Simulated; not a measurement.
Reactions of C$_{3}$H$_{10}$B$_{2}$, SMILES `BCCBC`.

Gas-phase electronic energies from the program, PBE0-D4/def2-TZVP geometries. CCSD(T)/CBS is the MP2 limit (def2-TZVPP, def2-QZVPP) plus CCSD(T) − MP2 in def2-TZVPP, frozen cores. This one scheme is used for every species, atoms too. DFT in def2-TZVPP. No spin–orbit coupling; open shells (•) take unrestricted orbitals. Spin–orbit coupling would lower the free atoms: a little for B, C. One conformer a species, not always the lowest. Close contacts that the SMILES don't draw, and that count in the energies: O···B 1.68 Å in `BCO`.

```tsv
reaction	PBE0-D4 (eV)	B2PLYP (eV)	CCSD(T)/CBS(def2) (eV)
`BCCBC` → 2 B• + 3 C• + 10 H•	59.32	58.49	58.68
`BCCBC` + `C1N[SiH2]1` → `BN1C[SiH2]1` + `CBCC`	-1.53	-1.59	-1.51
`BCCBC` + H–F → `CBCCF` + BH₃	0.82	0.71	0.85
`BCCBC` + `C=CS` → `BC(=C)S` + `CBCC`	-0.34	-0.36	-0.34
`BCCBC` + `CNBO` → `CBNC` + `BCCBO`	-0.26	-0.28	-0.27
`BCCBC` + `CBNC` → `BN(C)BC` + `CBCC`	-1.05	-1.10	-1.09
`BCCBC` + `BCO` → `BCB` + `CBCCO`	-0.38	-0.43	-0.41
`BCCBC` + `[AlH2][CH2][SiH3]` → `[BH2][AlH][CH2][SiH3]` + `CBCC`	0.26	0.29	0.28
`BCCBC` + `B[C](=C)[AlH2]` → `BCCB` + `B[C](=C)[AlH][CH3]`	-0.19	-0.05	-0.11
`BCCBC` + H₂O → `BCCO` + `BC`	0.89	0.80	0.92
```

Largest T1 diagnostic: 0.014, for B•.

Wall times of runs on species here (2 to 15 atoms): PBE0-D4/def2-TZVPP single point (24 runs), 0.15 to 4.3 s each; PBE0-D4/def2-TZVP vibrational analysis (20 runs), 0.8 s to 3.6 min each. They ran on 2 to 4 threads of various AMD EPYC, Arm Neoverse and Intel Xeon processors (where recorded). Some hosts were shared, so the times are rough. The program was a development build.
